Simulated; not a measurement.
Reactions of C3H10AlN, SMILES `CC[N](C)[AlH2]`.

Isolated molecules relaxed with PBE0-D4/def2-TZVP; ΔE leaves out vibrations. CCSD(T)/CBS is the MP2 limit (def2-TZVPP, def2-QZVPP) plus CCSD(T) − MP2 in def2-TZVPP, frozen cores. This one scheme is used for every species. Double bonds are as drawn, so ΔE can hold a change between cis and trans. Functionals use def2-TZVPP. Elements past krypton have def2 core potentials. For In, Se outer-core shells are correlated without core-valence functions, which leaves a few kJ/mol of doubt a bond. Scalar relativity is left out up to krypton. One conformer a species, not always the lowest. Close contacts that the SMILES don't draw, and that count in the energies: Al···F 2.08 Å in `C=C(F)[SiH2][O][AlH2]`; H···Al 1.86 Å in `N[SiH2]B[CH2][AlH2]`.

```tsv
reaction	CCSD(T)/CBS(def2) (kJ/mol)
`CC[N](C)[AlH2]` + `CC[SiH2]S` → `CC[SiH2]SC` + `CC[NH][AlH2]`	?
`CC[N](C)[AlH2]` + `C=C(N)[SiH3]` → `C=C([SiH3])[NH][AlH2]` + ethylmethylamine	-9
`CC[N](C)[AlH2]` + `C=C(F)[SiH2]O` → `C=C(F)[SiH2][O][AlH2]` + ethylmethylamine	?
`CC[N](C)[AlH2]` + `[OH][AlH][Cl]` → `C[O][AlH][Cl]` + `C[N](C)[AlH2]`	63
`CC[N](C)[AlH2]` + `CB[SiH2]N` → `N[SiH2]B[CH2][AlH2]` + ethylmethylamine	21
`CC[N](C)[AlH2]` + `F/C=C\S` → `F/C=C/[S][AlH2]` + ethylmethylamine	-13
`CC[N](C)[AlH2]` + `C[NH][InH2]` → `CC[N](C)[InH2]` + `C[NH][AlH2]`	-8
`CC[N](C)[AlH2]` + `C=CS` → `C=CSCC` + `C[NH][AlH2]`	-32
`CC[N](C)[AlH2]` + `CNCF` → `CCNCF` + `CC[NH][AlH2]`	?
`CC[N](C)[AlH2]` + `C/N=C/[SeH]` → `C/N=C\[Se][AlH2]` + ethylmethylamine	-32
```

Task: Fill in the missing values. (Estimate.)

Result: Computed: `CC[N](C)[AlH2]` + `CC[SiH2]S` → `CC[SiH2]SC` + `CC[NH][AlH2]`: -22.3 kJ/mol; `CC[N](C)[AlH2]` + `C=C(F)[SiH2]O` → `C=C(F)[SiH2][O][AlH2]` + ethylmethylamine: -93.7 kJ/mol; `CC[N](C)[AlH2]` + `CNCF` → `CCNCF` + `CC[NH][AlH2]`: -38.8 kJ/mol.

Largest T1 diagnostic: 0.016, for `C[NH][InH2]`.

Wall times of runs on species here (5 to 15 atoms): PBE0-D4/def2-TZVPP single point (25 runs), 0.75 to 6.5 s each on 2 to 8 threads, plus one NVIDIA H100 GPU for 2 of the runs; PBE0-D4/def2-TZVP vibrational analysis (16 runs), 18 s to 5.2 min each on 2 to 8 threads. They ran on various AMD EPYC, Arm Neoverse and Intel Xeon processors (where recorded). Some hosts and some GPUs were shared with other jobs. The program was a development build.
